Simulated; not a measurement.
Stretching the Pb1–H2 bond in H2OPb (SMILES [OH][PbH]) (multiplicity 1 held, fragments rigid). Energies count from the point at 1.879 Å.
Geometry at that point (charge 0, multiplicity 1):
```
atom    x (Å)    y (Å)    z (Å)
----  -------  -------  -------
Pb    -0.1201  -0.1016   0.1405
H     -1.4864   0.0214  -1.1432
O      1.2989   0.8935  -1.0580
H      0.9450   1.1577  -1.9145
```

Restricted levels (R-, RO-) in cc, def2 and unpolarised 6-31G sets keep to the state of the molecule at rest. Active spaces are followed from a long bond inwards. Curves can end on different states.

Correlated levels freeze the cores. Filled d and f shells under p-block atoms count as core.

Codes used: unnamed code (Gaussian basis) for Hartree–Fock, density functionals and correlated methods. Each number belongs to the level named beside it. In def2 rows elements past Kr take small-core potentials, without spin–orbit coupling.

R-PBE/def2-TZVPP gives 81.33 kcal/mol for the energy at R = 6.012 Å.

**Question.** How do the other levels lie against it? Give each less PBE: R-r2SCAN/def2-TZVPP, R-wB97X-V/def2-TZVPP, R-MP2/def2-TZVPP, R-CCSD(T)/def2-TZVPP, SC-NEVPT2 on CASSCF(2,2)/def2-TZVPP, FIC-MRCISD+Q on CASSCF(2,2)/def2-TZVPP.

**Answer.** R-r2SCAN/def2-TZVPP 7.40; R-wB97X-V/def2-TZVPP 39.00; R-MP2/def2-TZVPP 6.23; R-CCSD(T)/def2-TZVPP -38.53; SC-NEVPT2 on CASSCF(2,2)/def2-TZVPP -23.62; FIC-MRCISD+Q on CASSCF(2,2)/def2-TZVPP -20.21 kcal/mol. 3 of 6 lie above PBE; the widest gap is to R-wB97X-V/def2-TZVPP. With the bond this far stretched, restricted CCSD(T) has turned over and falls well below both multireference levels, which is a failure of the method on a closed-shell reference and not the bond's true energy; the restricted functionals, PBE included, and R-MP2 end well above those two levels and do not give the bond energy either.

Doubts at one or more of the structures used: a restricted determinant that unrestricted orbitals would lower (R-PBE/def2-TZVPP, R-r2SCAN/def2-TZVPP, R-wB97X-V/def2-TZVPP, R-MP2/def2-TZVPP, R-CCSD(T)/def2-TZVPP); other coupled-cluster roots lie near (R-CCSD(T)/def2-TZVPP); T1 above 0.05 (R-CCSD(T)/def2-TZVPP).

The program is an electronic-structure code.
